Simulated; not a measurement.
Input:

```yaml
crystal:
  periodic: [false, false, false]
  atoms:
    - { symbol: Mg, position_ang: [0.2417, -0.85931, 0.90072] }
    - { symbol: Sb, position_ang: [-0.93053, 1.30026, 0.11467] }
    - { symbol: H, position_ang: [1.23102, -2.19545, 0.76168] }
    - { symbol: H, position_ang: [-1.22684, 0.24022, -1.24629] }
    - { symbol: H, position_ang: [0.68465, 1.51428, -0.53078] }
basis:
  gaussian: { orbitals: def2-SVP }
hamiltonian:
  xc: pbe0
  dispersion: d4
relax:
  f_tol: 0.015
  max_steps: 40
```

Run as:

```bash
$ dft run input.yaml --threads 1 --pin off --max-ram 2048MiB --backend cpu --events-out ev --progress --plain --runs-dir out
```

Hardware: 1 thread of Intel(R) Xeon(R) Processor @ 2.50GHz (Skylake/Cascade Lake), with other jobs on the host.

Question: Roughly how long does this run take, and how much memory?

Answer: 33 s, with a peak of 0.13 GiB, for 7 ionic steps.
